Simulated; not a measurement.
`[AsH2][InH2]` + `N=C=O` → `O=C=[N][InH2]` + `[AsH3]` at 400 K and 1 bar (cleavage of the In–As bond).

Program: an electronic-structure code. Geometries: PBE0-D4/def2-TZVP. ΔE: electronic, gas phase. CBS: MP2 limit from def2 TZ/QZ plus the TZ coupled-cluster correction, frozen cores. This one scheme is used for every species. Elements past krypton have def2 core potentials. For As, In outer-core shells are correlated without core-valence functions, which leaves a few kJ/mol of doubt a bond. Scalar relativity is left out up to krypton. One conformer a species, not always the lowest.

```tsv
species	CCSD(T)/CBS energy (Eh)	H − E (kJ/mol)	S (J/(mol·K))
`[AsH2][InH2]`	-2427.20683	95.5	339.8
`N=C=O`	-168.51995	72.4	252.4
`O=C=[N][InH2]`	-358.93890	91.4	352.9
`[AsH3]`	-2236.79077	72.0	234.9
```

H − E and S are ideal-gas, rigid-rotor, harmonic terms from PBE0-D4/def2-TZVP, for one conformer and one mirror image of each species. 1 Eh = 2625.50 kJ/mol, R = 8.31446 J/(mol·K).

Task: By hand: ΔE, ΔH, ΔS and ΔG.

Result: ΔE = (-358.93890) + (-2236.79077) − (-2427.20683) − (-168.51995) = -0.00289 Eh = -7.6 kJ/mol. Δ(H − E) = 91.4 + 72.0 − 95.5 − 72.4 = -4.5, so ΔH = -12.1 kJ/mol. ΔS = 352.9 + 234.9 − 339.8 − 252.4 = -4.4 J/(mol·K). ΔG = -12.1 − 400 × (-4.4)/1000 = -10.3 kJ/mol.

Task: By hand: the equilibrium constant, and the temperature at which ΔG would vanish if ΔH and ΔS stayed fixed.

Result: log₁₀ K = −ΔG/(RT ln 10) = 1.3. ΔG = 0 at ΔH/ΔS = 2750 K, far beyond where these terms or the molecules hold.

The number of gas molecules stays the same, so ΔS is small and ΔH decides. A doubt of 5 kJ/mol in ΔE shifts log₁₀ K by 0.7 here. Other conformers and mirror images would add mixing entropy, several J/(mol·K) or more a flexible species. These are equilibria of isolated gas molecules and say nothing of rates. Largest T1 diagnostic: 0.018 (customary marks: 0.02 for closed shells, 0.045 for open ones).

Wall times of runs on species here (4 to 6 atoms): PBE0-D4/def2-TZVP relaxation (4 runs), 1.4 to 21 s each; PBE0-D4/def2-TZVP vibrational analysis (4 runs), 4.7 to 79 s each. They ran on 2 to 4 threads of Arm Neoverse V1 or Intel Xeon 6975P-C (where recorded). Some hosts were shared, so the times are rough. The program was a development build.
